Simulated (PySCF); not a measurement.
Ge(H)2(F)(Et) (C2H7FGe), SMILES C[CH2][GeH2][F]. Atoms are numbered in the order given.

```xyz
11

Ge     0.5380     0.3995    -0.1722
F      1.2038    -0.8568     0.8636
C     -1.2346    -0.2336    -0.7095
C     -2.1309    -0.5624     0.4884
H      0.4799     1.6703     0.7026
H      1.5247     0.5525    -1.3483
H     -1.6868     0.5428    -1.3508
H     -1.0837    -1.1199    -1.3478
H     -1.6669    -1.3279     1.1295
H     -2.3111     0.3268     1.1146
H     -3.1128    -0.9435     0.1644
```

Geometry: B3LYP-D3(BJ)/def2-SVP. Other conformers were not sampled.

The numbers are results of B3LYP/def2-TZVP (PySCF), not measurements.

ESP charges are fitted to the potential on shells at 1.4 to 2.0 van der Waals radii. Atomic charges (e):

| atom | meta-Löwdin | Löwdin | IAO | Mulliken | ESP fit |
|---|---|---|---|---|---|
| Ge1 | 0.83 | 0.46 | 0.96 | 0.54 | 0.47 |
| F2 | -0.53 | -0.18 | -0.55 | ? | -0.33 |
| C3 | -0.39 | -0.45 | -0.50 | ? | -0.01 |
| C4 | -0.32 | -0.33 | -0.40 | -0.35 | -0.22 |
| H5 | -0.08 | -0.07 | -0.11 | ? | -0.08 |
| H6 | -0.08 | -0.07 | -0.11 | ? | -0.09 |
| H7 | 0.12 | 0.14 | 0.14 | 0.11 | 0.02 |
| H8 | 0.12 | 0.14 | 0.15 | 0.12 | 0.04 |
| H9 | 0.12 | 0.12 | 0.15 | 0.13 | 0.08 |
| H10 | 0.11 | 0.12 | 0.13 | 0.11 | 0.06 |
| H11 | 0.11 | 0.12 | 0.14 | 0.12 | 0.06 |

Complete the blanks. (Estimate from the structure and the level; the computed values follow.)


- F2, Mulliken: -0.41
- C3, Mulliken: -0.31
- H5, Mulliken: -0.04
- H6, Mulliken: -0.03
